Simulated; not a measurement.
A made-up structure of CH$_{6}$B$_{2}$O, closed shell:

```xyz
10
angstrom
B -0.6346 1.6176 -1.2385
O 0.7572 -0.1886 0.1485
B 0.0575 0.7198 -0.5451
C 0.0455 -1.2935 0.9898
H -0.9329 1.3647 -2.3720
H -0.9373 2.6481 -0.7057
H 1.7236 -0.1222 0.0982
H 0.3630 -2.2838 0.6441
H 0.3715 -1.2339 2.0342
H -1.0443 -1.2441 0.9585
```

It is relaxed with PBE-D4/def2-SVP and then PBE0-D4/def2-TZVP. Atoms count as bonded within 1.22 times the sum of their covalent radii (H–H: 0.88 Å). The end point is not checked to be a true minimum.

(1) Does its bonding change? (A judgement: the text doesn't fix the answer.)

Answers

(1) By the calculation: Yes. Formed: none; broken: O2–C4.

Where it ends: The first stage lowers the energy by 1.71 eV in 14 steps. It ends as a complex of B₂H₃O ([BH2][B][OH]) + CH₃:
```tsv
atom	x (Å)	y (Å)	z (Å)
B1	-0.7329	1.8979	-1.4537
O2	0.7948	-0.0229	0.0193
B3	0.1846	0.8857	-0.6777
C4	0.0127	-1.7491	1.3375
H5	-1.0342	1.6758	-2.5902
H6	-1.0387	2.9350	-0.9414
H7	1.7404	-0.1225	0.1005
H8	0.4077	-2.6157	0.8249
H9	0.4160	-1.4895	2.3070
H10	-0.9811	-1.4106	1.0859
```

Labels in which every atom is bracketed show which atoms are joined, not bond orders.

For scale, one of the runs: PBE0-D4/def2-TZVP relaxation, 160 basis functions, launched by `dft run in.yaml --threads 2 --pin off --events-out ev --progress --plain --max-ram 4352MiB`. The run took about 29 s on 2 CPU threads of an Arm Neoverse V1 (shared host).
